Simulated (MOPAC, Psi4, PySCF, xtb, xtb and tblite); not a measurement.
Internal rotation in 2-phenylbenzoxazole, C₁₃H₉NO, SMILES c1ccc(-c2nc3ccccc3o2)cc1, singlet. Scanned: dihedral O13–C5–C4–C3; all other coordinates were relaxed at GFN2-xTB. Points at φ and −φ are mirror images.

Geometry of the scan point at 180° (Å):
```
24

C      4.3662     0.4222    -0.1084
C      3.6843     0.1540    -1.2860
C      2.3104     0.0181    -1.2772
C      1.6068     0.1512    -0.0797
C      0.1672     0.0061    -0.0815
N     -0.5662    -0.2454    -1.1203
C     -1.8539    -0.2962    -0.6531
C     -3.0629    -0.5289    -1.2963
C     -4.2034    -0.5124    -0.5198
C     -4.1561    -0.2730     0.8542
C     -2.9630    -0.0392     1.5132
C     -1.8200    -0.0555     0.7373
O     -0.5247     0.1354     1.0868
C      2.2952     0.4210     1.1025
C      3.6702     0.5551     1.0826
H      5.4410     0.5277    -0.1189
H      4.2292     0.0510    -2.2126
H      1.7582    -0.1904    -2.1796
H     -3.0949    -0.7133    -2.3575
H     -5.1622    -0.6893    -0.9839
H     -5.0766    -0.2704     1.4182
H     -2.9210     0.1462     2.5744
H      1.7457     0.5230     2.0261
H      4.2027     0.7638     1.9988
```

Levels of theory: GFN2-xTB (xtb and tblite); B3LYP/def2-SVP // GFN2-xTB (Psi4); B3LYP-D3(BJ)/def2-SVP // GFN2-xTB (Psi4); PBE/def2-SVP // GFN2-xTB (Psi4); PBE-D3(BJ)/def2-SVP // GFN2-xTB (Psi4); PM6, restricted, heats of formation // GFN2-xTB (MOPAC); PM3, restricted, heats of formation // GFN2-xTB (MOPAC); GFN1-xTB // GFN2-xTB (xtb); RKS-B3LYP/6-31G* = restricted B3LYP/6-31G*, spherical d, density fitting // GFN2-xTB in PySCF; RHF/6-31G* = restricted Hartree-Fock/6-31G*, spherical d, density fitting // GFN2-xTB (PySCF); RKS-B3LYP/3-21G = restricted B3LYP/3-21G, density fitting // GFN2-xTB in PySCF 2.14.0; RHF/3-21G = PySCF with restricted Hartree-Fock/3-21G, density fitting // GFN2-xTB.

Least-squares fit of E(φ) = a0 + Σ (a_n cos nφ + b_n sin nφ), n = 1 to 4, to the 18 scan points, in kJ/mol above the lowest point of each profile (levels whose profile four harmonics don't fit are not listed):

```csv
method,a0,a1,b1,a2,b2,a3,b3,a4,b4,rms of fit
GFN2-xTB,10.58,0.01,0.00,-11.31,0.00,-0.02,0.00,0.73,0.00,0.01
B3LYP/def2-SVP,15.14,-0.02,0.00,-16.38,0.00,-0.02,0.00,1.41,0.00,0.13
B3LYP-D3(BJ)/def2-SVP,15.49,-0.01,0.00,-16.78,0.00,-0.03,0.00,1.47,0.00,0.14
PBE/def2-SVP,16.04,-0.02,0.00,-17.28,0.00,-0.02,0.00,1.44,0.00,0.14
PBE-D3(BJ)/def2-SVP,16.23,-0.02,0.00,-17.50,0.00,-0.02,0.00,1.47,0.00,0.15
PM6,3.41,-0.01,0.00,-3.61,0.00,0.01,0.00,0.13,0.00,0.07
PM3,1.56,-0.08,0.00,-1.83,0.00,0.10,0.00,0.15,0.00,0.11
GFN1-xTB,12.79,-0.06,0.00,-13.53,0.00,0.05,0.00,0.74,0.00,0.01
RKS-B3LYP/6-31G*,14.32,-0.02,0.00,-15.65,0.00,-0.02,0.00,1.48,0.00,0.12
RHF/6-31G*,11.89,-0.03,0.00,-13.21,0.00,-0.01,0.00,1.42,0.00,0.09
RKS-B3LYP/3-21G,21.08,-0.01,0.00,-22.35,0.00,-0.06,0.00,1.47,0.00,0.16
RHF/3-21G,19.30,-0.02,0.00,-20.72,0.00,-0.04,0.00,1.62,0.00,0.17
```
